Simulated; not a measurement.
The mean radii <r> (bohr) of the occupied orbitals of an atom or ion are listed with their occupations. Calculated with a radial shooting solver on a logarithmic mesh with Libxc functionals: Dirac Kohn-Sham, PBE, spin-unpolarised, spherical densities, finite nucleus; Fermi nuclear charge, rms radius of each element as measured or else 0.836 A^(1/3) + 0.57 fm.

orbital  occ.      <r>
1s1/2       2  0.01070
2s1/2       2  0.04394
2p1/2       2  0.03454
2p3/2       4  0.04705
3s1/2       2   0.1157
3p1/2       2   0.1074
3p3/2       4   0.1297
3d3/2       4   0.1108
3d5/2       6   0.1171
4s1/2       2   0.2487
4p1/2       2   0.2446
4p3/2       4   0.2859
4d3/2       4   0.2780
4d5/2       6   0.2894
4f5/2       6   0.2696
4f7/2       8   0.2749
5s1/2       2   0.4974
5p1/2       2   0.5080
5p3/2       4   0.5919
5d3/2       4   0.6345
5d5/2       6   0.6613
6s1/2       2    1.055
6p1/2       2    1.145
5f5/2       6   0.8207
6p3/2       4    1.390
5f7/2       8   0.8426
6d3/2       4    1.859

Name the element and its charge. Open shells, if any, fill j = l - 1/2 first.

Answer. Z = 107, bohrium, charge +3: Bh3+ in [Rn] 5f14 6d4. The 1s radius gives Z: for a bare nucleus <r> = (2 gamma + 1)/(2Z) with gamma = sqrt(1 - (Z/c)^2), 0.01051 bohr for Z = 107, and screening makes it slightly larger (0.01070 here). The occupations add up to 104, and the charge is Z minus that.

Cost: the calculation behind this took 0.19 s on one thread (processor not recorded).
